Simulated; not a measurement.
The numbers below are computed, except where a source is named.
Valence configurations of Fm II (all share [Rn]). Level of theory: Dirac Kohn-Sham, PBE, spin-unpolarised, spherical densities, finite nucleus; open shells are shared between the two j in proportion to 2j + 1; Fermi nuclear charge, rms radius 5.89 fm (estimated from 0.836 A^(1/3) + 0.57 fm) (a radial shooting solver on a logarithmic mesh with Libxc functionals). Energies are relative to 5f12 7s1; eigenvalues in eV.

| valence | E (eV) | e(5f5/2) | e(5f7/2) | e(6d3/2) | e(6d5/2) | e(7p1/2) |
|---|---|---|---|---|---|---|
| 5f13 | -0.196 | -7.687 | -5.834 | - | - | - |
| 5f12 7s1 | 0.000 | -12.753 | -10.792 | - | - | - |
| 5f11.5 7s1.5 | 1.555 | -15.631 | -13.615 | - | - | - |
| 5f12 6d1 | 3.342 | -11.891 | -9.933 | -6.124 | -5.562 | - |
| 5f11 7s2 | 4.204 | -18.664 | -16.594 | - | - | - |
| 5f11 6d1 7s1 | 6.943 | -17.364 | -15.298 | -8.091 | -7.314 | - |
| 5f11 6d1 7p1 | 11.737 | -18.974 | -16.906 | -9.326 | -8.492 | -7.451 |
| 5f11 7p2 | 14.447 | -21.901 | -19.824 | - | - | -8.614 |
| 5f10 6d2 7s1 | 17.172 | -22.019 | -19.850 | -9.420 | -8.478 | - |
| 5f9 7s2 7p2 | 40.136 | -35.013 | -32.717 | - | - | -10.338 |

NIST lists [Rn] 5f12 7s1 as the ground configuration; this level of theory puts 5f13 lower, by 0.196 eV. The energies are those of spherical spin-averaged densities, not of single terms.

Cost: 10 timed runs behind this needed 0.18 to 0.22 s of wall time each (median 0.21 s), on one thread of Arm Neoverse V2. The hosts were shared, so the times are rough.
